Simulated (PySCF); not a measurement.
How the method moves the HOMO and LUMO of `BCCOC`

C3H9BO.
Structure used (PBE0-D3(BJ)/def2-SVP), in Å, numbered top down from 1:
```
atom  x, y, z in Å
B1     2.527   -0.237   -0.015
C2     1.186    0.485    0.300
C3    -0.099   -0.193   -0.114
O4    -1.188    0.598    0.263
C5    -2.419    0.042   -0.074
H6     2.568   -1.315   -0.569
H7     3.572    0.285    0.302
H8     1.238    1.502   -0.137
H9     1.171    0.690    1.390
H10   -0.169   -1.199    0.353
H11   -0.105   -0.363   -1.212
H12   -3.208    0.730    0.261
H13   -2.524   -0.106   -1.168
H14   -2.581   -0.940    0.414
```

Basis pcSseg-1 throughout (PySCF), one geometry. One conformer (not necessarily the lowest) at the PBE0-D3(BJ)/def2-SVP geometry, without solvent, vibrations or thermal averaging.

**Question.** How do the orbital energies, the gap and the dipole change with the method?

**Answer.** 
| method | kind | HOMO (eV) | LUMO (eV) | gap (eV) | μ (D) | SCF cycles |
| --- | --- | --- | --- | --- | --- | --- |
| BLYP | GGA | -5.70 | -2.25 | 3.45 | 0.89 | 15 |
| OPBE | GGA | -5.75 | -2.18 | 3.58 | 0.89 | 14 |
| PBE | GGA | -5.79 | -2.40 | 3.39 | 0.89 | 15 |
| B97-D | GGA | -5.84 | -2.17 | 3.67 | 0.90 | 15 |
| LDA | LDA | -5.88 | -2.68 | 3.21 | 0.95 | 15 |
| BP86 | GGA | -5.90 | -2.44 | 3.46 | 0.90 | 16 |
| KT2 | GGA | -5.96 | -2.40 | 3.55 | 0.86 | 15 |
| KT3 | GGA | -5.98 | -2.29 | 3.69 | 0.85 | 15 |
| B97-2 | global hybrid | -7.10 | -1.33 | 5.77 | 0.94 | 12 |
| B3LYP | global hybrid | -7.12 | -1.60 | 5.52 | 0.94 | 12 |
| PBE0 | global hybrid | -7.36 | -1.37 | 5.99 | 0.95 | 12 |
| mPW1PW91 | global hybrid | -7.40 | -1.34 | 6.06 | 0.96 | 12 |
| CAM-B3LYP | range-separated hybrid | -8.79 | -0.26 | 8.54 | 0.97 | 12 |
| BHandHLYP | global hybrid | -8.91 | -0.31 | 8.60 | 1.02 | 12 |
| wB97X-D | range-separated hybrid | -9.28 | 0.58 | 9.86 | 0.97 | 13 |
| LC-wPBE | range-separated hybrid | -10.10 | 1.00 | 11.10 | 1.01 | 12 |
| HF | Hartree–Fock | -11.37 | 2.24 | 13.61 | 1.14 | 10 |

The HOMO spans 5.67 eV, from BLYP down to HF, and the gap runs from 3.21 eV (LDA) to 13.61 eV (HF). Over the methods BLYP (0 %), OPBE (0 %), PBE (0 %), B97-D (0 %), LDA (0 %), BP86 (0 %), KT2 (0 %), KT3 (0 %), B97-2 (21 %), B3LYP (20 %), PBE0 (25 %), mPW1PW91 (25 %), BHandHLYP (50 %), HF (100 %), a straight line through the gap against the share of exact exchange rises by 1.01 eV for each 10 % (correlation coefficient 0.999). The dipole ranges from 0.85 D (KT3) to 1.14 D (HF). This basis has no diffuse functions.

Timing: 17 timed runs behind this (inputs of 14 atoms) needed 7.5 to 25 s of wall time each (median 19 s), on one thread of Arm Neoverse N1 or Arm Neoverse V1. Of these: HF/pcSseg-1 NMR shielding, 7.5 s; B97-2/pcSseg-1 NMR shielding, 14 s; wB97X-D/pcSseg-1 NMR shielding, 15 s; OPBE/pcSseg-1 NMR shielding, 23 s; KT2/pcSseg-1 NMR shielding, 24 s; BP86/pcSseg-1 NMR shielding, 25 s. The times give a sense of scale, and aren't a controlled comparison. The hosts were shared with other jobs, which can slow a run.
